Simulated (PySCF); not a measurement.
BH3N, SMILES [BH]N (connectivity only; charge and spin as stated), charge +1, multiplicity 1. Heavy atoms are numbered as in [BH:1][NH2:2]. Hydrogens are named by the atom that carries them.

Geometry optimised at TPSSh-D3(BJ)/def2-TZVP. The spin state was assumed, not searched. The isomer is the one that the SMILES or the coordinates give; other isomers of the formula were not compared.

All values below come from PySCF with PBE0/def2-TZVPD.

Mulliken values depend strongly on the basis, most of all with diffuse functions as here. ESP charges are fitted to the potential on shells at 1.4 to 2.0 van der Waals radii. Atomic charges (e), one atom of each kind:

```json
[
 {"atom": "B1 (BH)", "ESP fit": "0.82", "meta-Löwdin": "0.53", "Mulliken": "0.17", "IAO": "0.60"},
 {"atom": "N2 (NH2)", "ESP fit": "-0.94", "meta-Löwdin": "-0.37", "Mulliken": "-0.06", "IAO": "-0.51"},
 {"atom": "H on B1", "ESP fit": "0.06", "meta-Löwdin": "0.14", "Mulliken": "0.28", "IAO": "0.14"},
 {"atom": "H on N2", "ESP fit": "0.53", "meta-Löwdin": "0.35", "Mulliken": "0.31", "IAO": "0.38"}
]
```
